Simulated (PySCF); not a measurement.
**Multinuclear NMR of C6H10OSi**

Cartesian coordinates in Å; atom numbers follow the order of the lines, from 1:
```xyz
18

C    -2.6059   -0.5982   -0.9814
C    -2.0599   -0.1453    0.3734
C    -0.6288    0.2647    0.2646
C    -0.1363    1.5107    0.0030
O     1.2043    1.5006   -0.0446
C     1.6139    0.2277    0.1836
Si    3.4567   -0.0924    0.2177
C     0.5147   -0.5653    0.3754
H    -2.5407    0.2122   -1.7040
H    -3.6467   -0.9001   -0.8896
H    -2.0311   -1.4407   -1.3587
H    -2.1460   -0.9642    1.0908
H    -2.6525    0.6961    0.7393
H    -0.6293    2.4503   -0.1555
H     3.6446   -1.5186    0.4830
H     4.0659    0.7106    1.2803
H     4.0440    0.2761   -1.0719
H     0.5242   -1.6178    0.5762
```

Calculated, not measured (PySCF 2.14.0 with density-fitted response routines): geometry: GFN2-xTB, PBE0/pcSseg-1 with gauge-including orbitals. Gas phase, non-relativistic Hamiltonian, a single conformation, equivalent nuclei averaged.

Q: Predict the 29Si NMR data.

A: 
```csv
atoms,environment,σ (ppm),δ (ppm)
Si7,"silicon bonded to C, 3 H",436.6,-78.9
```

Shieldings were converted by a linear fit to measured shifts: 29Si (scatter 8.9 ppm rms, 25.8 ppm with the 6 outliers that the fit left out vs TMS, solution or neat liquid). Occasional misses reach two or three times the rms, and more in compound classes unlike the fitted ones.

On a 400 MHz spectrometer 29Si resonates near 79.5 MHz, so 1 ppm is 79.5 Hz.

Q: What are the 17O shifts?

A: 
```
atoms           environment  σ (ppm)  δ (ppm)
   O5  aromatic ring oxygen     15.7    252.4
```

Shieldings were converted by a linear fit to measured shifts: 17O: δ = 266.70 − 0.911σ (rms 10.7 ppm, 155 shifts, 12.2 ppm with the 3 outliers that the fit left out vs liquid water, solution or neat liquid). A few per cent of atoms miss by over 2 rms, more outside the fitted compound classes.

On a 500 MHz spectrometer 17O resonates near 67.8 MHz, so 1 ppm is 67.8 Hz.

The PBE0/pcSseg-1 NMR shielding run behind this (18 atoms in its input) took 30 s (wall time) on one thread of Arm Neoverse V2, with a peak memory of 0.85 GiB. The host was shared with other jobs, which can slow a run.
